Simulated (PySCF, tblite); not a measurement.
The geometries are computed with GFN2-xTB (gas phase). One conformer each, none proved a minimum here. Atom numbers follow the mapped SMILES.

Question: Order the C–Si distances, shortest first.
A. C2–Si5 in `[F:1][C:2]([F:3])([F:4])[SiH2:5][Si@H:6]([SiH3:7])[SiH2:8][PH2:9]` with C2–Si5–Si6–Si7 44°, Si5–Si6–Si8–P9 81°, Si6–Si8–P9–H 38° and -55°
B. Si4–C6 in `[CH:1]#[C:2][CH2:3][Si@@H:4]1[CH2:5][C@H:6]1[F:7]` with C2–C3–Si4–C5 27°
C. Si4–C5 in `[CH3:1][S:2][SiH2:3][SiH2:4][C:5]([CH3:6])([CH3:7])[CH:8]=[O:9]` with C1–S2–Si3–Si4 -172°, S2–Si3–Si4–C5 -55°, Si3–Si4–C5–C6 -163°, Si4–C5–C8–O9 37°

Answer: B (1.896 Å), C (1.932 Å), A (1.948 Å).

- 1.896 Å: drawn single, SiH silicon to sp3 C–F carbon, in a 3-membered ring
- 1.932 Å: drawn single, SiH2 silicon to sp3 carbon bound to silicon
- 1.948 Å: drawn single, CF3 carbon to SiH2 silicon

Question: Order the C–N distances, shortest first.
A. C4–N5 in `[CH3:1][O:2][c:3]1[cH:4][n:5][n:6][cH:7][c:8]1[CH:9]=[O:10]` with C1–O2–C3–C4 0°, C7–C8–C9–O10 0°
B. C4–N5 in `[CH3:1][C-:2]([F:3])[C:4]#[N:5]` (charge -1)
C. C8–N9 in `[CH3:1][c:2]1[cH:3][cH:4][cH:5][c:6]([Cl:7])[c:8]1[NH2:9]`

Answer: B (1.174 Å), A (1.313 Å), C (1.375 Å).

- 1.174 Å: drawn triple, ends: carbon bonded to C and N; nitrogen bonded to C
- 1.313 Å: aromatic, aromatic CH next to a ring nitrogen to pyridine-type nitrogen, in a 6-membered ring
- 1.375 Å: drawn single, aromatic carbon bearing nitrogen to aniline-type nitrogen
